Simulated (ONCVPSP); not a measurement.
**curium: ONCV pseudisation with LDA (Perdew-Zunger), scalar-relativistic reference atom.**

| Quantity | Value |
| --- | --- |
| Element | curium (Cm) |
| Generator | ONCVPSP 4.0.1 |
| Type | optimised norm-conserving Vanderbilt (ONCV) |
| Functional | LDA (Perdew-Zunger) |
| Relativity | scalar-relativistic |
| Frozen core | [Xe] 4f14 5d10 5f7 |
| Valence charge | 11 |
| Reference configuration | 6s2 6p6 6d1 7s2 |
| Partial waves | 6s+7s: rc 2.15 bohr, ncon 4, nbas 8, qcut 7.2 1/bohr, 2 projectors; 6p: rc 2.15 bohr, ncon 3, nbas 6, qcut 8.1 1/bohr, 2 projectors, debl 3.6 Ha; 6d: rc 2.80 bohr, ncon 5, nbas 8, qcut 3.6 1/bohr, 1 projector |
| Local potential | polynomial inside 1.50 bohr (lpopt 5, dvloc0 4 Ha) |
| Core correction | Teter function, fcfact 3, rcfact 1.35 |

All-electron outer shells of the reference configuration (LDA (Perdew-Zunger), scalar-relativistic, ld1.x):

```tsv
shell	level (eV)	outermost node (bohr)	outermost maximum (bohr)
6s	-56.28	0.71	1.23
6p	-26.10	0.82	1.49
5f	-6.92	0.40	0.91
7s	-4.71	1.60	3.23
6d	-2.18	0.98	2.25
```

Q: Estimate the cutoffs (Ha) at which the residual kinetic energy of the hardest occupied pseudo-wave falls to 1 and 0.1 mHa per electron.

A: 17 Ha and 20 Ha.

Q: Does the potential have ghost states?

A: No bound ghost flagged; GHOST(+) flagged for s at 134.2 eV, p at 260.9 eV.

Its largest configuration-test error is -2.7 meV (6s2 6p6 6d1 7s1). 1 of 4 tests not solved or not reliable.

Time and hardware: the ONCVPSP run behind this took 5.9 s of wall time on one thread (processor not recorded).
